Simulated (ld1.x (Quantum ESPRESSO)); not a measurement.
# Configuration tests for uranium (U) (TM semilocal)

ld1.x (Quantum ESPRESSO) 7.5 input, shortened:

```
&input
   title='U', zed=92., rel=1, dft='REVPBE', iswitch=3,
   config='[Rn] 5f3 6d1 7s1.5 7p0'
 /
 &inputp
   pseudotype=1, tm=.true., lloc=2,
   nlcc=.true., new_core_ps=.true.
 /
4
7S  1  0   1.50   0.00  3.45  3.45  0.0
6P  2  1   6.00   0.00  2.00  2.00  0.0
5F  4  3   3.00   0.00  1.20  1.20  0.0
6D  3  2   1.00   0.00  4.05  4.05  0.0
 &test
   configts(1)='5f3 6p6 6d1 7s1.5 7p0'
 /
```

Energies are relative to the spin-unpolarised reference configuration 5f3 6p6 6d1 7s1.5 7p0; without spin polarisation the order of configurations can differ from experiment. Not all tests gave a result: 1 of 7 tests not solved or not reliable. Left out of the table: 5f3 6p6 6d0 7s2 7p1 (pseudo-atom not self-consistent, printed error -26.6 eV). The frozen-core shift is the all-electron ΔE with the core orbitals held at their reference shape minus the fully relaxed ΔE.

**Question.** Give the all-electron excitation energy and the error of the potential for: 5f3 6p6 6d1 7s2 7p0; 5f3 6p6 6d1 7s1 7p0; 5f3 6p6 6d1 7s0 7p0; 5f4 6p6 6d0 7s2 7p0; 5f4 6p6 6d0 7s1 7p0; 5f3 6p6 6d2 7s0 7p0.

**Answer.**

```json
{"valence configuration": "5f3 6p6 6d1 7s2 7p0", "charge": "0", "ΔE all-electron (eV)": "-2.688", "error AE − PS (meV)": "+1.1", "frozen-core shift (meV)": "-1.7"}
{"valence configuration": "5f3 6p6 6d1 7s1 7p0", "charge": "+1", "ΔE all-electron (eV)": "3.939", "error AE − PS (meV)": "-3.4", "frozen-core shift (meV)": "+2.2"}
{"valence configuration": "5f3 6p6 6d1 7s0 7p0", "charge": "+2", "ΔE all-electron (eV)": "15.852", "error AE − PS (meV)": "-27", "frozen-core shift (meV)": "+8.6"}
{"valence configuration": "5f4 6p6 6d0 7s2 7p0", "charge": "0", "ΔE all-electron (eV)": "-2.813", "error AE − PS (meV)": "-111", "frozen-core shift (meV)": "+96"}
{"valence configuration": "5f4 6p6 6d0 7s1 7p0", "charge": "+1", "ΔE all-electron (eV)": "3.298", "error AE − PS (meV)": "-196", "frozen-core shift (meV)": "+115"}
{"valence configuration": "5f3 6p6 6d2 7s0 7p0", "charge": "+1", "ΔE all-electron (eV)": "5.413", "error AE − PS (meV)": "-27", "frozen-core shift (meV)": "+6.0"}
```

Levels in the configuration 5f4 6p6 6d0 7s1 7p0:

| level | all-electron (eV) | pseudo (eV) |
| --- | --- | --- |
| 5f | -6.539 | -6.356 |
| 6p | -27.180 | -27.171 |
| 7s | -8.575 | -8.677 |

A variational frozen-core shift is positive and of second order in the change. This column holds negative values, so the frozen-core run of ld1.x carries numerical noise or an error of first order here, and the column gives no more than the rough size of the effect.

Run time: the run behind this took 5.7 s (wall time) on one thread (processor not recorded).
